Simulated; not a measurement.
Results of a calculation; reference values are marked as such.
Question: Neutral radon, [Rn]. Code: a radial shooting solver on a logarithmic mesh with Libxc functionals. Model: non-relativistic Kohn-Sham, exchange-only B88, spin-polarised, spherical densities, point nucleus. Every spin shell is full or empty, so the densities are truly spherical. Functionals are evaluated on that one density, not self-consistently. Rank these orbital-free kinetic functionals by their error against the exact value of the orbitals, and give that value: Thomas-Fermi, von Weizsacker, TF + vW, TF + vW/9, TF + vW/5, LC94, revAPBEK, Perdew 92, Thakkar, Pearson, LKT, Ernzerhof.

Answer: Exact: 21866.8 hartree. From best to worst, with 100 (|E| - |E exact|)/|E exact| (equal figures are ties): LC94 +0.04, revAPBEK +0.19, Ernzerhof -0.46, Perdew 92 -0.65, TF + vW/9 -0.66, Thakkar -0.79, Pearson -0.80, TF + vW/5 +2.41, Thomas-Fermi -4.49, LKT +15.49, TF + vW +30.05, von Weizsacker -65.46.

The run behind this took 0.42 s on one thread (processor not recorded).
